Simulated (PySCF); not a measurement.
silicon monoxide (OSi), singlet, at a GFN2-xTB geometry.

PySCF was given this input:
```python
from pyscf import gto, scf, dft, solvent

mol = gto.Mole()
mol.atom = '''
    Si   -0.00000000   -0.00000000   -0.54858235
    O     0.00000000    0.00000000    0.96001912
'''
mol.basis = '6-31g*'
mol.verbose = 4
mol.build()

mf = dft.RKS(mol)
mf.xc = 'pbe0'
mf = mf.PCM()
mf.with_solvent.method = 'IEF-PCM'
mf.with_solvent.eps = 46.826
mf.with_solvent.vdw_scale = 1.0
mf.kernel()
```

Question: What HOMO energy does PBE0/6-31G*, IEF-PCM(dimethylsulfoxide) run with PySCF give?

Answer: -8.42 eV

Question: Predict the number of basis functions from PBE0/6-31G*, IEF-PCM(dimethylsulfoxide).

Answer: 32

Question: Predict the HOMO-LUMO gap from PBE0/6-31G*, IEF-PCM(dimethylsulfoxide).

Answer: 7.20 eV

Question: Give the Mulliken (on the basis functions themselves) charges in atom order at the level PBE0/6-31G*, IEF-PCM(dimethylsulfoxide).

Answer: Si1 0.62, O2 -0.62
